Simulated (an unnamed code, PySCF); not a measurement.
C$_{6}$H$_{15}$N, charge +1, doublet, geometry from GFN2-xTB (a state made from the parent by changing its charge; the spin is typed, not shown lowest). Base run: MP2/STO-3G in PySCF.

PySCF was given this input:
```python
from pyscf import gto, scf, mp

mol = gto.Mole()
mol.atom = '''
    C    -1.80130501    1.80164007   -0.21755686
    C    -0.37807909    1.45575164   -0.61154771
    N     0.17188018    0.25369209   -0.08105402
    C    -0.46969837   -0.49782927    0.93582021
    C    -1.17405420   -1.75169144    0.37252662
    C     1.36671176   -0.24045159   -0.68704506
    C     2.36503637   -0.89364577    0.26457200
    H    -1.88986674    2.05490821    0.83671901
    H    -2.11004005    2.67593324   -0.78474123
    H    -2.49009737    0.99254479   -0.44616199
    H    -0.29958589    1.41507651   -1.70811778
    H     0.28091422    2.28943310   -0.31260215
    H     0.27604111   -0.83450141    1.66167980
    H    -1.20779993    0.12177877    1.44268188
    H    -0.45562756   -2.43376419   -0.07230423
    H    -1.91117249   -1.47416436   -0.37547853
    H    -1.67932295   -2.26079944    1.18732880
    H     1.08945335   -0.99206157   -1.44513313
    H     1.84863727    0.58095424   -1.22485663
    H     2.01253166   -1.84303755    0.65607984
    H     3.28531844   -1.08488057   -0.28018911
    H     2.59578693   -0.22590631    1.09185867
'''
mol.basis = 'sto-3g'
mol.charge = 1
mol.spin = 1
mol.verbose = 3
mol.build()

mf = scf.UHF(mol)
mf.kernel()

pt = mp.MP2(mf)
pt.kernel()
print('E(MP2) = %.10f' % pt.e_tot)
```

The same geometry, method and basis name were run in the unnamed code and PySCF, at each program's defaults and at the settings that a row names. The base is PySCF at its defaults. Differences at the defaults can come from grids, fitting, cores and function types together.

```
code and settings                                                                 ΔE vs base (mEh)  basis functions      E (Eh)  SCF cycles
--------------------------------------------------------------------------------  ----------------  ---------------  ----------  ----------
PySCF, defaults (exact integrals, spherical functions, all electrons correlated)             0.000               50  -287.10557          12
unnamed code, defaults (factorised integrals, spherical functions, frozen core)                    3.242               50  -287.10233           -
PySCF, frozen core                                                                           3.191               50  -287.10238          12
unnamed code, high accuracy, frozen core                                                           3.191               50  -287.10238           -
```

Open shells are given as the SCF converged; they aren't shown to be the lowest states, and a large step between rows can be another state.
